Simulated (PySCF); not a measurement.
The vertical singlet excitations below were computed for one of the candidates. Method: TDDFT B3LYP/def2-SVPD, vertical, gas phase, core orbitals frozen in the response in PySCF 2.14.0, density-fitted response routines. Geometries: GFN2-xTB, one conformer each.

```csv
state,λ (nm),f
S1,306.3,0.0000
S2,264.4,0.0022
S3,235.8,0.044
S4,215.8,0.0037
S5,213.8,0.0042
S6,211.1,0.058
S7,198.2,0.010
S8,195.9,0.0040
```

Triplets computed (Tamm–Dancoff): 3.92, 4.29, 4.39 eV.

Orbital energies (eV): HOMO-3 -8.94, HOMO-2 -7.69, HOMO-1 -7.19, HOMO -5.64, LUMO -0.53, LUMO+1 0.08, LUMO+2 0.52.

**Question.** Which structure fits?
A. `C=P1(N(C)C)C=C1`
B. `C[C@@H](CF)N(C)C`
C. `CN(C)P1C=C1`

**Answer.** C. Its S1 lies at 4.05 eV; the nearest of the others has S1 at 3.25 eV. S1 is HOMO→LUMO (99%). Löwdin shares by element: HOMO nitrogen 48%, phosphorus 20%, carbon 12% or more (atoms not listed hold the other 20%); LUMO carbon 74% or more, phosphorus 8%, hydrogen 7% or more. At the same level the other candidates give, for their lowest levels:
- `C[C@@H](CF)N(C)C`: 225 nm (f 0.006); 202 nm (f 0.002); 196 nm (f 0.007); 193 nm (f 0.021); 186 nm (f 0.012); T1 5.40 eV; HOMO -6.04, LUMO 0.35 eV
- `C=P1(N(C)C)C=C1`: 381 nm (f 0.012); 285 nm (f 0.098); 265 nm (f 0.004); 253 nm (f 0.021); 244 nm (f 0.004); T1 2.74 eV; HOMO -5.04, LUMO -0.89 eV

The values belong to the conformer `[CH3:1][N:2]([CH3:3])[P:4]1[CH:5]=[CH:6]1`: C1–N2–P4–C5 -91°.

Without π bonds the low states may be Rydberg-like; a valence basis with one diffuse set may place them up to an eV too high.

Time and hardware: 3 timed runs behind this (TDDFT B3LYP/def2-SVPD; inputs of 14 to 19 atoms) took 22 to 99 s of wall time each, on one thread of Arm Neoverse V2 (where recorded). Some hosts were shared with other jobs, which can slow a run.
